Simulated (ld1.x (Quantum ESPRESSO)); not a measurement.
# How hard is this Bk (Z = 97) TM potential?

```
Element                 : Bk (Z = 97)
Generator               : ld1.x (Quantum ESPRESSO) 7.5
Type                    : norm-conserving Troullier–Martins (Kleinman–Bylander form)
Functional              : PBEsol
Relativity              : fully relativistic
Frozen core             : [Rn] 5f8
Valence charge          : 3
Reference configuration : 6d1 7s1.5 7p0.5
Partial waves           : 7s (bound): rc 2.40 bohr; 7p (bound): rc 4.10 bohr; 6d (bound): rc 2.85 bohr
Local potential         : all-electron potential smoothed inside 4.00 bohr (lloc = -1)
Core correction         : none
```

Open shells are filled in proportion to 2j + 1 (rel_dist='average').

The pseudo-atom Hamiltonian at the reference potential is diagonalised in spherical Bessel functions j_l(qr) that vanish at 20 bohr, with q² up to the cutoff. All-electron valence levels (Ry): 7s -0.3784, 7p1/2 -0.1503, 7p3/2 -0.0954, 6d3/2 -0.2164, 6d5/2 -0.1706.

Task: How do the lowest levels (Ry) of each channel move with the cutoff, and are there ghosts?

Result:

```json
{"cutoff (Ry)": "8", "s #1": "-0.3570", "s #2": "-0.0166", "p1/2 #1": "-0.1503", "p3/2 #1": "-0.0954", "p3/2 #2": "0.0352", "d3/2 #1": "-0.1909", "d5/2 #1": "-0.1575", "f #1": "0.0815", "f #2": "0.1947", "Σ f·Δε (mRy)": "50.4"}
{"cutoff (Ry)": "10", "s #1": "-0.3694", "s #2": "-0.0187", "p1/2 #1": "-0.1503", "p3/2 #1": "-0.0954", "p3/2 #2": "0.0352", "d3/2 #1": "-0.2080", "d5/2 #1": "-0.1671", "f #1": "0.0815", "f #2": "0.1947", "Σ f·Δε (mRy)": "19.1"}
{"cutoff (Ry)": "15", "s #1": "-0.3765", "s #2": "-0.0200", "p1/2 #1": "-0.1504", "p3/2 #1": "-0.0954", "p3/2 #2": "0.0352", "d3/2 #1": "-0.2161", "d5/2 #1": "-0.1706", "f #1": "0.0815", "f #2": "0.1947", "Σ f·Δε (mRy)": "3.1"}
{"cutoff (Ry)": "18", "s #1": "-0.3768", "s #2": "-0.0200", "p1/2 #1": "-0.1504", "p3/2 #1": "-0.0954", "p3/2 #2": "0.0352", "d3/2 #1": "-0.2164", "d5/2 #1": "-0.1706", "f #1": "0.0815", "f #2": "0.1947", "Σ f·Δε (mRy)": "2.6"}
{"cutoff (Ry)": "21", "s #1": "-0.3773", "s #2": "-0.0201", "p1/2 #1": "-0.1504", "p3/2 #1": "-0.0954", "p3/2 #2": "0.0352", "d3/2 #1": "-0.2164", "d5/2 #1": "-0.1706", "f #1": "0.0815", "f #2": "0.1947", "Σ f·Δε (mRy)": "1.7"}
{"cutoff (Ry)": "25", "s #1": "-0.3777", "s #2": "-0.0202", "p1/2 #1": "-0.1504", "p3/2 #1": "-0.0954", "p3/2 #2": "0.0352", "d3/2 #1": "-0.2164", "d5/2 #1": "-0.1707", "f #1": "0.0815", "f #2": "0.1947", "Σ f·Δε (mRy)": "1.1"}
{"cutoff (Ry)": "35", "s #1": "-0.3780", "s #2": "-0.0202", "p1/2 #1": "-0.1504", "p3/2 #1": "-0.0954", "p3/2 #2": "0.0352", "d3/2 #1": "-0.2164", "d5/2 #1": "-0.1707", "f #1": "0.0815", "f #2": "0.1947", "Σ f·Δε (mRy)": "0.7"}
{"cutoff (Ry)": "40", "s #1": "-0.3782", "s #2": "-0.0202", "p1/2 #1": "-0.1504", "p3/2 #1": "-0.0954", "p3/2 #2": "0.0352", "d3/2 #1": "-0.2164", "d5/2 #1": "-0.1707", "f #1": "0.0815", "f #2": "0.1947", "Σ f·Δε (mRy)": "0.4"}
{"cutoff (Ry)": "400", "s #1": "-0.3785", "s #2": "-0.0203", "p1/2 #1": "-0.1504", "p3/2 #1": "-0.0954", "p3/2 #2": "0.0352", "d3/2 #1": "-0.2164", "d5/2 #1": "-0.1707", "f #1": "0.0815", "f #2": "0.1947", "Σ f·Δε (mRy)": "0.0"}
```

Result: no extra level below or beside the all-electron valence levels (s, p1/2, p3/2, d3/2, d5/2, f tested); 10 mRy is reached at 12 Ry and 1 mRy at 30 Ry.

The calculation behind this needed 4.7 s of wall time on one thread (processor not recorded).
